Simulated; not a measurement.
Reactions of C5H9B (`CBC#CCC`).

Computed with an electronic-structure code on PBE0-D4/def2-TZVP structures; ΔE is electronic, products minus reactants. CCSD(T)/CBS is the MP2 limit (def2-TZVPP, def2-QZVPP) plus CCSD(T) − MP2 in def2-TZVPP, frozen cores. This one scheme is used for every species. DFT in def2-TZVPP. One conformer a species, not always the lowest.

```
                                       reaction  CCSD(T)/CBS(def2) (kcal/mol)
`CBC#CCC` + `C[SiH2]N` → `CBN[SiH2]C` + `C#CCC`                         -18.7
  `CBC#CCC` + `N[SiH3]` → `CBN[SiH3]` + `C#CCC`                             ?
        `CBC#CCC` + `CBCC` → `CBBC` + `CCC#CCC`                          23.3
              `CBC#CCC` + H–F → `CCC#CF` + `BC`                          51.5
        `CBC#CCC` + `CCCO` → `CBCO` + `CCC#CCC`                             ?
          `CBC#CCC` + `COC` → `CBCOC` + `C#CCC`                          12.6
                        `CBC#CCC` → `C=CCC1BC1`                          26.1
          `CBC#CCC` + `FCS` → `CBSCF` + `C#CCC`                          -9.2
```

(1) Fill in the missing values. (An estimate is asked.)

Largest T1 diagnostic: 0.013, for `CBSCF`.

Answers

(1) The calculation gave: `CBC#CCC` + `N[SiH3]` → `CBN[SiH3]` + `C#CCC`: -18.1 kcal/mol; `CBC#CCC` + `CCCO` → `CBCO` + `CCC#CCC`: +12.5 kcal/mol.

Wall-clock times of runs on species here: PBE0-D4/def2-TZVP vibrational analysis (15 runs), 1.2 s to 3.6 min each. They ran on 2 to 4 threads of various AMD EPYC and Arm Neoverse processors (where recorded), plus one NVIDIA H100 GPU for one of the runs. Some shared hosts and GPUs; development build.
